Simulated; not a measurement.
Ag(CO)(SMe) (C₂H₃AgOS), 8 atoms. Hardware: 4 threads of Arm Neoverse V2 on a shared host.

In the def2 sets Ag takes a core potential; there is no spin–orbit coupling. Correlated methods freeze 8 core orbitals; core or outer-core shells of Ag are correlated, in sets that lack core-valence functions.

**Question.** How many basis functions does each of these runs have, and roughly what does it cost? CCSD(T)/def2-TZVP, charge 0 singlet, energy, from earlier orbitals; r2SCAN0-D4/def2-TZVP, charge 0 singlet, energy, from earlier orbitals; PBE-D4/def2-TZVP, charge 0 triplet at the geometry of the charge 0 singlet, energy, from earlier orbitals; B3LYP-D4/def2-TZVP, charge 0 singlet, energy, from earlier orbitals; PBE0-D4/def2-SVP, charge 0 singlet, energy, from earlier orbitals; PBE-D4/def2-TZVPD, charge -1 doublet at the geometry of the charge 0 singlet, energy, from earlier orbitals; PBE-D4/def2-TZVP, charge 0 singlet, energy and forces, from earlier orbitals; r2SCAN-D4/def2-TZVP, charge 0 triplet at the geometry of the charge 0 singlet, energy, from earlier orbitals; PBE-D4/def2-TZVP, charge 1 doublet at the geometry of the charge 0 singlet, energy, from earlier orbitals; HF/STO-3G, charge 0 singlet, energy; PBE0-D4/def2-SVP, charge 1 doublet, relaxation, 6 steps; B2PLYP/def2-TZVP, charge 0 singlet, energy, from earlier orbitals.

**Answer.** Other jobs shared the machine, so times can vary by a factor of up to 3. A dash marks memory too small to be measured apart from the calling script's.

```json
{"run": "HF/STO-3G, charge 0 singlet, energy", "functions": "54", "fitting or Cholesky vectors": "689", "wall time": "0.3 s", "peak host memory (GiB)": "–"}
{"run": "PBE0-D4/def2-SVP, charge 0 singlet, energy, from earlier orbitals", "functions": "106", "fitting or Cholesky vectors": "1066", "wall time": "1.5 s", "peak host memory (GiB)": "–"}
{"run": "PBE-D4/def2-TZVP, charge 0 singlet, energy and forces, from earlier orbitals", "functions": "188", "fitting or Cholesky vectors": "1257", "wall time": "2.1 s", "peak host memory (GiB)": "–"}
{"run": "B3LYP-D4/def2-TZVP, charge 0 singlet, energy, from earlier orbitals", "functions": "188", "fitting or Cholesky vectors": "1272", "wall time": "2.3 s", "peak host memory (GiB)": "–"}
{"run": "PBE-D4/def2-TZVP, charge 1 doublet at the geometry of the charge 0 singlet, energy, from earlier orbitals", "functions": "188", "fitting or Cholesky vectors": "1257", "wall time": "3 s", "peak host memory (GiB)": "–"}
{"run": "PBE-D4/def2-TZVP, charge 0 triplet at the geometry of the charge 0 singlet, energy, from earlier orbitals", "functions": "188", "fitting or Cholesky vectors": "1257", "wall time": "3.5 s", "peak host memory (GiB)": "–"}
{"run": "B2PLYP/def2-TZVP, charge 0 singlet, energy, from earlier orbitals", "functions": "188", "fitting or Cholesky vectors": "1358", "wall time": "4 s", "peak host memory (GiB)": "–"}
{"run": "r2SCAN0-D4/def2-TZVP, charge 0 singlet, energy, from earlier orbitals", "functions": "188", "fitting or Cholesky vectors": "1300", "wall time": "4 s", "peak host memory (GiB)": "–"}
{"run": "PBE-D4/def2-TZVPD, charge -1 doublet at the geometry of the charge 0 singlet, energy, from earlier orbitals", "functions": "227", "fitting or Cholesky vectors": "1331", "wall time": "6 s", "peak host memory (GiB)": "–"}
{"run": "r2SCAN-D4/def2-TZVP, charge 0 triplet at the geometry of the charge 0 singlet, energy, from earlier orbitals", "functions": "188", "fitting or Cholesky vectors": "1257", "wall time": "16 s", "peak host memory (GiB)": "–"}
{"run": "PBE0-D4/def2-SVP, charge 1 doublet, relaxation, 6 steps", "functions": "106", "fitting or Cholesky vectors": "1172", "wall time": "20 s", "peak host memory (GiB)": "–"}
{"run": "CCSD(T)/def2-TZVP, charge 0 singlet, energy, from earlier orbitals", "functions": "188", "fitting or Cholesky vectors": "1358", "wall time": "1.9 min", "peak host memory (GiB)": "2.6"}
```
